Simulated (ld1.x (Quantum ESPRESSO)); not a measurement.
**mercury (Hg): what ld1.x (Quantum ESPRESSO) 7.5 does with a changed input**

Command:

```bash
ld1.x < Hg.in > Hg.out
```

Input:

```
&input
   title='Hg', zed=80., rel=1, dft='PBESOL', iswitch=3,
   config='[Xe] 4f14 5d10 5f-2 6s1.5 6p0',
   nld=4, rlderiv=1.70, eminld=-11.0, emaxld=5.0, deld=0.04
 /
 &inputp
   pseudotype=2, tm=.true., lloc=0,
   nlcc=.false.,
   file_pseudopw='Hg.UPF', file_wfcaegen='ae.wfc', file_wfcncgen='nc.wfc', file_beta='beta', file_chi='chi'
 /
4
5S  1  0   2.00   0.00  1.20  1.20  0.0
5P  2  1   6.00   0.00  1.35  1.35  0.0
5F  4  3  -2.00   0.35  1.25  1.25  0.0
5D  3  2  10.00   0.00  1.55  1.55  0.0
 &test
   configts(1)='5s2 5p6 5d10 6s1.5 6p0'
 /
```

This is an input that runs to its end, with one change: lloc set to 0 without reordering the list of waves. The unchanged file is no sound one. Note: ghost state, extra bound levels that the all-electron valence spectrum of the same l lacks: f at -448.8 eV. A true bound ghost makes a file unfit for plane-wave use. The potential misses its own reference levels by up to 0.8 eV.

Question: How does the run end?

Answer: The program refuses the input: "ld1_setup: mismatch between lloc and l of the wavefunction chosen for local potential".

```
Program LD1 v.7.5

 %%%%%%%%%%%%%%%%%%%%%%%%%%%%%%%%%%%%%%%%%%%%%%%%%%%%%%%%%%%%%%%%%%%%%%%%%%%%%%
     Error in routine ld1_setup (4):
     mismatch between lloc and l of the wavefunction chosen for local potential
 %%%%%%%%%%%%%%%%%%%%%%%%%%%%%%%%%%%%%%%%%%%%%%%%%%%%%%%%%%%%%%%%%%%%%%%%%%%%%%

     stopping ...
```
